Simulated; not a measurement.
Reactions of CH5F3Si2, SMILES `C[SiH2][Si](F)(F)F`.

Calculated with an electronic-structure code (gas phase, PBE0-D4/def2-TZVP geometries, no zero-point term in ΔE). CCSD(T)/CBS is the MP2 limit (def2-TZVPP, def2-QZVPP) plus CCSD(T) − MP2 in def2-TZVPP, frozen cores. This one scheme is used for every species. Open shells (•) are unrestricted, without spin–orbit coupling. For Ga outer-core shells are correlated without core-valence functions, which leaves a few kJ/mol of doubt a bond. Scalar relativity is left out up to krypton. Each species was taken in one conformer, which may not be the lowest.

(1) Order these by ΔE at CCSD(T)/CBS, lowest first. (Best estimate.)
A. `C[SiH2][Si](F)(F)F` → `F[Si](F)F`• + `C[SiH2]`•
B. `C[SiH2][Si](F)(F)F` + `[BH2][GaH2]` → `[BH2][GaH][SiH2]C` + `F[SiH](F)F`
C. `C[SiH2][Si](F)(F)F` + `[SH][Zn][Cl]` → `C[S][Zn][Cl]` + `F[Si](F)(F)[SiH3]`
D. `C[SiH2][Si](F)(F)F` → `[CH2]` (triplet) + `F[Si](F)(F)[SiH3]`

Largest T1 diagnostic: 0.014, for `F[Si](F)F`•.

## Answers

(1) B (-28.8 kJ/mol), C (+66.9 kJ/mol), A (+365.9 kJ/mol), D (+477.2 kJ/mol).

Wall times of runs on species here: PBE0-D4/def2-TZVP vibrational analysis (10 runs), 1.9 s to 4.8 min each. They ran on 2 to 4 threads of various AMD EPYC, Arm Neoverse and Intel Xeon processors (where recorded). Some shared hosts; development build.
